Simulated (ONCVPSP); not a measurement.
## Plane-wave convergence, ONCV potential for K (Z = 19)

potassium, optimised norm-conserving Vanderbilt (ONCV), made with ONCVPSP 4.0.1 (PBEsol, scalar-relativistic). Core [Ne], reference 3s2 3p6 4s1. Waves: 3s+4s: rc 2.50 bohr, ncon 3, nbas 7, qcut 5.8 1/bohr, 2 projectors; 3p: rc 1.50 bohr, ncon 3, nbas 6, qcut 6 1/bohr, 2 projectors, debl 2.3 Ha; d scattering state at 0.03 Ha: rc 2.35 bohr, ncon 4, nbas 8, qcut 4.9 1/bohr, 2 projectors, debl 2.2 Ha. Local part: polynomial inside 1.10 bohr (lpopt 2, dvloc0 -1 Ha). Core correction: Teter function, fcfact 5.75, rcfact 1.4.

For each optimised wave give the share of its norm inside rc, the residual kinetic energy above qcut (Ha) and the cutoffs (Ha) for errors of 10, 1, 0.1 and 0.01 mHa per electron.

```
         wave  norm inside rc  residual KE  10 mHa  1 mHa  0.1 mHa  0.01 mHa
           3s           0.980      1.1e-08     3.3    4.7      9.1      11.8
           4s           0.057      1.4e-08     2.1    3.5      8.3      11.8
           3p           0.609      1.0e-05     8.7   11.6     14.1      18.5
p projector 2           0.075      2.1e-05     8.6   11.7     14.3      28.7
d projector 1           0.171      1.5e-04     7.2   10.0     13.6      40.3
d projector 2           0.306      3.4e-02    18.5   50.6     58.1      75.6
```

The occupied waves need 12 Ha and 14 Ha for 1 and 0.1 mHa. The cutoffs count occupied waves only; projector 2 of the d channel, the hardest unoccupied one, needs 51 Ha at the loose tolerance.

The ONCVPSP run behind this took 3.8 s of wall time on one thread (processor not recorded).
